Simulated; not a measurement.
Species: Rn+. Configuration: [Hg] 6p5 (the NIST ground configuration). Calculated with a radial shooting solver on a logarithmic mesh with Libxc functionals: scalar-relativistic Kohn-Sham, r2SCAN, spin-polarised, spherical densities, finite nucleus; open shells are filled with parallel spins first (spin-orbit coupling, left out, can overturn this in heavy ions); meta-GGA in the generalised Kohn-Sham scheme; Fermi nuclear charge, rms radius 5.6915 fm.

Normalised radial functions P(r) = r R(r), r in bohr:

r	5d up
0.003062	0.0003
0.004117	0.0007
0.00558	0.0016
0.007502	0.0034
0.01017	0.0074
0.01378	0.0158
0.01853	0.0323
0.02511	0.0645
0.03376	0.1191
0.04575	0.2053
0.062	0.3129
0.08336	0.3955
0.113	0.3688
0.1519	0.1467
0.2059	-0.2523
0.279	-0.5667
0.3751	-0.4573
0.5084	0.1374
0.6835	0.8121
0.9263	1.1079
1.245	0.9047
1.688	0.4925
2.287	0.1816
3.075	0.0442
4.168	0.0059
5.604	0.0004
7.595	0.0000

5d up: eigenvalue -56.819 eV, 2 radial nodes at r = 0.171, 0.480 bohr, <r> = 1.08 bohr, 90 % of the charge inside 1.59 bohr.

Run time: the run behind this took 0.22 s of wall time on one thread (processor not recorded).
